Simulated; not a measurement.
Reactions of CH5ClINSi, SMILES `NC[SiH](Cl)I`.

Calculated with an electronic-structure code (gas phase, PBE0-D4/def2-TZVP geometries, no zero-point term in ΔE). CCSD(T)/CBS is the MP2 limit (def2-TZVPP, def2-QZVPP) plus CCSD(T) − MP2 in def2-TZVPP, frozen cores. This one scheme is used for every species. Functionals use def2-TZVPP. B3LYP here is the variant with VWN-RPA as its local correlation; programs differ in this. def2 core potentials past Kr. For I outer-core shells are correlated without core-valence functions, which leaves a few kJ/mol of doubt a bond. One conformer a species, not always the lowest.

```tsv
reaction	CCSD(T)/CBS(def2) (kcal/mol)
`NC[SiH](Cl)I` + H₂ → `Cl[SiH2]I` + CH₃NH₂	-4.5
`NC[SiH](Cl)I` + `CBO` → `CBOCN` + `Cl[SiH2]I`	15.2
`NC[SiH](Cl)I` + HCl → `Cl[SiH](Cl)I` + CH₃NH₂	?
`NC[SiH](Cl)I` + `ClCC1CO1` → `ClC[SiH](Cl)I` + `NCC1CO1`	-1.0
`NC[SiH](Cl)I` + `CO[SiH2]S` → `CO[SiH](Cl)I` + `NC[SiH2]S`	?
`NC[SiH](Cl)I` + CH₄ → `C[SiH](Cl)I` + CH₃NH₂	-1.9
`NC[SiH](Cl)I` + `CCl` → `ClC[SiH](Cl)I` + CH₃NH₂	-0.3
`NC[SiH](Cl)I` + CH₄ → `C[SiH](Cl)CN` + HI	20.9
`NC[SiH](Cl)I` + H₂ → `NC[SiH2]Cl` + HI	16.8
`NC[SiH](Cl)I` + HCl → `ClC[SiH](Cl)I` + NH₃	?
```

(1) Fill in the missing values. (An estimate is asked.)

Largest T1 diagnostic: 0.012, for `CBO`.

Results:

(1) The calculation gave: `NC[SiH](Cl)I` + HCl → `Cl[SiH](Cl)I` + CH₃NH₂: -22.6 kcal/mol; `NC[SiH](Cl)I` + `CO[SiH2]S` → `CO[SiH](Cl)I` + `NC[SiH2]S`: -0.8 kcal/mol; `NC[SiH](Cl)I` + HCl → `ClC[SiH](Cl)I` + NH₃: -4.6 kcal/mol.

Wall times of runs on species here (2 to 13 atoms): PBE0-D4/def2-TZVPP single point (21 runs), 0.05 to 8.5 s each on 2 to 4 threads; PBE0-D4/def2-TZVP vibrational analysis (17 runs), 0.15 s to 4.9 min each on 2 to 4 threads, plus one NVIDIA H100 GPU for one of the runs. They ran on various AMD EPYC, Arm Neoverse and Intel Xeon processors (where recorded). Some hosts and some GPUs were shared, and the program was a development build.
